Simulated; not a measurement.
Born–Oppenheimer molecular dynamics of C2H7AlFN (12 atoms, charge 0, multiplicity 1). It starts from a relaxed structure.

Computed with RKS PBE0/STO-3G.

```yaml
ensemble: NVE (velocity Verlet)
time_step: 0.5 fs
steps_asked: 198
starting_velocities_drawn_for: 500 K
seed: 475758
```

First frame:

```xyz
12
Properties=species:S:1:pos:R:3
N -1.322 0.490 1.108
C -0.248 -0.366 0.519
Al 1.558 0.372 0.389
C -0.257 -0.542 -1.032
F 1.063 -0.017 -1.398
H -1.258 1.431 0.636
H -2.252 0.122 0.764
H -0.325 -1.360 0.985
H 2.720 -0.534 0.652
H 1.694 1.864 0.399
H -0.289 -1.586 -1.411
H -1.006 0.070 -1.578
```

**Question.** How far do the bonds stretch over the last three quarters of this one trajectory? (Pairs bonded in most of those frames.)

**Answer.** 
```json
{"bond": "N1–C2", "mean (Å)": "1.498", "spread (Å)": "0.021", "shortest": "1.46", "longest": "1.54"}
{"bond": "N1–H6", "mean (Å)": "1.055", "spread (Å)": "0.011", "shortest": "1.03", "longest": "1.08"}
{"bond": "N1–H7", "mean (Å)": "1.058", "spread (Å)": "0.007", "shortest": "1.04", "longest": "1.07"}
{"bond": "C2–Al3", "mean (Å)": "1.957", "spread (Å)": "0.031", "shortest": "1.89", "longest": "1.99"}
{"bond": "C2–C4", "mean (Å)": "1.561", "spread (Å)": "0.015", "shortest": "1.53", "longest": "1.59"}
{"bond": "C2–H8", "mean (Å)": "1.101", "spread (Å)": "0.023", "shortest": "1.07", "longest": "1.14"}
{"bond": "Al3–F5", "mean (Å)": "1.899", "spread (Å)": "0.022", "shortest": "1.86", "longest": "1.92"}
{"bond": "Al3–H9", "mean (Å)": "1.501", "spread (Å)": "0.024", "shortest": "1.47", "longest": "1.54"}
{"bond": "Al3–H10", "mean (Å)": "1.500", "spread (Å)": "0.012", "shortest": "1.48", "longest": "1.52"}
{"bond": "C4–F5", "mean (Å)": "1.470", "spread (Å)": "0.047", "shortest": "1.39", "longest": "1.55"}
{"bond": "C4–H11", "mean (Å)": "1.112", "spread (Å)": "0.028", "shortest": "1.07", "longest": "1.16"}
{"bond": "C4–H12", "mean (Å)": "1.115", "spread (Å)": "0.030", "shortest": "1.07", "longest": "1.16"}
```

Mean temperature of the second half: 261 K. The conserved energy stayed within 0.29 meV per atom of its start (net change 0.24 meV per atom), so the integration is sound. The temperature averaged 0.52 of the 500 K drawn at the start: a run that starts near a minimum puts about half its kinetic energy into the potential. A run of 0.099 ps of so small a system gives no equilibrium averages. Limits of this set-up: minimal basis.

Run time: 13 min on 1 CPU thread of a shared host.
